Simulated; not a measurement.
Input (SVWN5/def2-TZVP):

Input:
```yaml
crystal:
  periodic: [false, false, false]
  atoms:
    - {symbol: Rh, position_ang: [-0.00000000, -0.00000000, -0.16824223]}
    - {symbol: B, position_ang: [0.00000000, 0.00000000, 1.51418011]}
basis:
  gaussian:
    orbitals: def2-TZVP
hamiltonian:
  xc: {name: SVWN5}
relax: {f_tol: 0.003, max_steps: 100}
```

Output:

```
Functional definition: SVWN5
integrals: 0.01 GiB planned
523 factors; their error is unknown
mean field: 0.13 GiB planned
mean field evaluation 1: about -3663.1331 eV, gradient 6.1e1 eV
mean field evaluation 2: about -3449.7284 eV, gradient 2.6e2 eV
mean field evaluation 4: about -3667.5172 eV, gradient 3.5e1 eV
mean field evaluation 8: about -3670.1786 eV, gradient 3.5e-1 eV
mean field evaluation 16: about -3670.1774 eV, gradient 1.3e-5 eV
mean field evaluation 32: about -3669.7530 eV, gradient 1.4e1 eV
mean field -3670.17740765 eV, -134.8765319956 hartree, gradient 1.1e-5 eV, S^2 0.000000; 1 other end points of the search recorded, 0 dependent functions left out
the calculation of the forces begins
reference -3670.17744005 eV, -134.8765331861 hartree; 11, 11 occupied and 60, 60 virtual orbitals, 523 factors
relax step   1: F+E_penalty+E_count = -3670.17740765 eV  Δ(F+E_penalty+E_count) = +0.000e0 eV  max|allowed force component| = 2.718e-1 eV/Å  Δτ_max = 0.0000 Å  (92 SCF iters, accepted)
these checks for a lower state are left out or cut short: starts, cluster_reference, orbital_swaps, neighbouring_geometries, increment
integrals: 0.01 GiB planned
523 factors; their error is unknown
mean field: 0.14 GiB planned
mean field -3670.17823587 eV, -134.8765624322 hartree, gradient 2.2e-5 eV, S^2 0.000000; 0 other end points of the search recorded, 0 dependent functions left out
the calculation of the forces begins
reference -3670.17826823 eV, -134.8765636213 hartree; 11, 11 occupied and 60, 60 virtual orbitals, 523 factors
relax step   2: F+E_penalty+E_count = -3670.17823587 eV  Δ(F+E_penalty+E_count) = -8.282e-4 eV  max|allowed force component| = 1.282e-1 eV/Å  Δτ_max = 0.0021 Å  (30 SCF iters, accepted)
these checks for a lower state are left out or cut short: starts, cluster_reference, orbital_swaps, neighbouring_geometries, increment
integrals: 0.01 GiB planned
523 factors; their error is unknown
mean field: 0.13 GiB planned
mean field -3670.17846868 eV, -134.8765709878 hartree, gradient 2.3e-5 eV, S^2 0.000000; 0 other end points of the search recorded, 0 dependent functions left out
the calculation of the forces begins
reference -3670.17850101 eV, -134.8765721757 hartree; 11, 11 occupied and 60, 60 virtual orbitals, 523 factors
relax step   3: F+E_penalty+E_count = -3670.17846868 eV  Δ(F+E_penalty+E_count) = -2.328e-4 eV  max|allowed force component| = 1.560e-3 eV/Å  Δτ_max = 0.0018 Å  (29 SCF iters, accepted)
integrals: 0.01 GiB planned
523 factors; their error is unknown
mean field: 0.13 GiB planned
mean field evaluation 64: about -3670.1785 eV, gradient 1.2e-3 eV
mean field -3670.17846868 eV, -134.8765709878 hartree, gradient 2.2e-5 eV, S^2 0.000000; 2 other end points of the search recorded, 0 dependent functions left out
the calculation of the forces begins
reference -3670.17850101 eV, -134.8765721757 hartree; 11, 11 occupied and 60, 60 virtual orbitals, 523 factors
Total energy: -3670.17850101 eV, -134.8765721757 hartree
Atom 0 at    -0.000000    -0.000000    -0.164341 Å, force     0.000000    -0.000000    -0.001560 eV/Å
Atom 1 at     0.000000     0.000000     1.510279 Å, force    -0.000000     0.000000     0.001560 eV/Å
Dipole moment:     0.000000     0.000000    -0.576804 e Å
```
